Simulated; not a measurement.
Q: All-electron atom: Bh12+ in [Hg] 5f14 6p(1/2: 1, 3/2: 0) (not the ground configuration). Calculated with a radial shooting solver on a logarithmic mesh with Libxc functionals: Dirac Kohn-Sham, BLYP, spin-unpolarised, spherical densities, finite nucleus; Fermi nuclear charge, rms radius 5.97 fm (estimated from 0.836 A^(1/3) + 0.57 fm). Some entries of the table are withheld. Estimate them.

orbital,occ.,eigenvalue (eV),<r^2> (bohr^2)
1s1/2,2,-169456.1,0.0001652
2s1/2,2,-33830.48,0.002366
2p1/2,2,-32892.33,0.001554
2p3/2,4,-24499.27,0.002704
3s1/2,2,-9079.043,0.01551
3p1/2,2,(1),0.01363
3p3/2,4,(2),0.01961
3d3/2,4,-5910.853,0.01443
3d5/2,6,-5548.325,0.01596
4s1/2,2,-2655.473,0.07004
4p1/2,2,-2438.386,0.06833
4p3/2,4,-1876.983,0.09290
4d3/2,4,-1537.193,0.08899
4d5/2,6,-1442.234,0.09616
4f5/2,6,-994.9097,(3)
4f7/2,8,-967.5309,(4)
5s1/2,2,-792.7552,(5)
5p1/2,2,-698.5294,(6)
5p3/2,4,-543.6250,(7)
5d3/2,4,(8),0.4511
5d5/2,6,(9),0.4883
6s1/2,2,-277.3857,1.127
6p1/2,1,-243.7378,(10)
5f5/2,6,-223.2541,0.7019
5f7/2,8,-218.7991,0.7299
6p3/2,0,-208.3078,(11)

A: 
(1) 3p1/2 eigenvalue (eV): -8627.525
(2) 3p3/2 eigenvalue (eV): -6619.596
(3) 4f5/2 <r^2> (bohr^2): 0.08398
(4) 4f7/2 <r^2> (bohr^2): 0.08718
(5) 5s1/2 <r^2> (bohr^2): 0.2763
(6) 5p1/2 <r^2> (bohr^2): 0.2893
(7) 5p3/2 <r^2> (bohr^2): 0.3914
(8) 5d3/2 eigenvalue (eV): -405.7957
(9) 5d5/2 eigenvalue (eV): -383.1931
(10) 6p1/2 <r^2> (bohr^2): 1.268
(11) 6p3/2 <r^2> (bohr^2): 1.682

Run time: the calculation behind this took 0.14 s of wall time on one thread (processor not recorded).
